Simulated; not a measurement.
The same molecule with X = F, Cl, Br. PBE0-D4/def2-TZVP geometries, multiplicity 1.

Scalar relativity is left out up to krypton.

```json
{"X": "F", "molecule": "`Fc1ccsc1`", "mean X–C bond length / Å": "1.332", "LUMO energy (B3LYP/def2-TZVPP) / eV": "-0.78", "HOMO–LUMO gap (PBE/def2-TZVPP) / eV": "4.44", "HOMO energy (B3LYP/def2-TZVPP) / eV": "-6.74"}
{"X": "Br", "molecule": "`Brc1ccsc1`", "mean X–C bond length / Å": "1.876", "LUMO energy (B3LYP/def2-TZVPP) / eV": "-0.92", "HOMO–LUMO gap (PBE/def2-TZVPP) / eV": "4.27", "HOMO energy (B3LYP/def2-TZVPP) / eV": "-6.68"}
```

**Question.** Give the row for X = Cl, `Clc1ccsc1`. (Best estimate.)

**Answer.** The program gave:
| X | molecule | mean X–C bond length / Å | LUMO energy (B3LYP/def2-TZVPP) / eV | HOMO–LUMO gap (PBE/def2-TZVPP) / eV | HOMO energy (B3LYP/def2-TZVPP) / eV |
| --- | --- | --- | --- | --- | --- |
| Cl | `Clc1ccsc1` | 1.717 | -0.89 | 4.32 | -6.71 |

From F to Br the mean X–C bond length rises at each step, by 0.544 Å in all; the LUMO energy (B3LYP/def2-TZVPP) falls at each step, by 0.14 eV in all; the HOMO–LUMO gap (PBE/def2-TZVPP) falls at each step, by 0.17 eV in all; the HOMO energy (B3LYP/def2-TZVPP) rises at each step, by 0.06 eV in all. Bonds lengthen as the atom grows down the group.

B3LYP here is the variant with VWN-RPA as its local correlation; programs differ in this.

Spin–orbit coupling is left out; it splits and shifts lone-pair levels of the heavy atoms by tenths of an eV.

Positive LUMOs are unbound, so they and the gaps depend on the basis.

Wall times of runs on species here (9 atoms): PBE0-D4/def2-TZVPP single point (3 runs), 2.7 to 4.8 s each on 2 to 4 threads; PBE0-D4/def2-TZVP vibrational analysis (3 runs), 52 s to 3.9 min each on 2 to 4 threads, plus one NVIDIA H100 GPU for one of the runs. They ran on various AMD EPYC, Arm Neoverse and Intel Xeon processors. The hosts and some GPUs were shared, so the times are rough. The program was a development build.
